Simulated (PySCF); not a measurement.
Computed IR spectrum (relative IR intensity) of a molecule C4H4N2. Geometry: B3LYP-D3(BJ)/def2-SVP. Other conformers were not sampled. Computed with B3LYP-D3(BJ)/def2-SVP in PySCF. No scaling factor is applied to the harmonic values.

```json
[
 {"ν (cm⁻¹)": "234", "relative intensity": "42"},
 {"ν (cm⁻¹)": "373", "relative intensity": "12"},
 {"ν (cm⁻¹)": "762", "relative intensity": "18"},
 {"ν (cm⁻¹)": "905", "relative intensity": "24"},
 {"ν (cm⁻¹)": "928", "relative intensity": "15"},
 {"ν (cm⁻¹)": "956", "relative intensity": "100"},
 {"ν (cm⁻¹)": "983", "relative intensity": "42"},
 {"ν (cm⁻¹)": "988", "relative intensity": "68"},
 {"ν (cm⁻¹)": "1203", "relative intensity": "53"},
 {"ν (cm⁻¹)": "1299", "relative intensity": "24"},
 {"ν (cm⁻¹)": "1340", "relative intensity": "60"},
 {"ν (cm⁻¹)": "1390", "relative intensity": "40"},
 {"ν (cm⁻¹)": "1517", "relative intensity": "29"},
 {"ν (cm⁻¹)": "1631", "relative intensity": "9.3"},
 {"ν (cm⁻¹)": "1724", "relative intensity": "6.0"},
 {"ν (cm⁻¹)": "3189", "relative intensity": "12"},
 {"ν (cm⁻¹)": "3202", "relative intensity": "28"}
]
```

Question: Pick the molecule that these values belong to.
A. N#CCCC#N
B. C=C=C(N)C#N
C. C=C1N=CC=N1
D. c1cnccn1

Answer: C, C=C1N=CC=N1
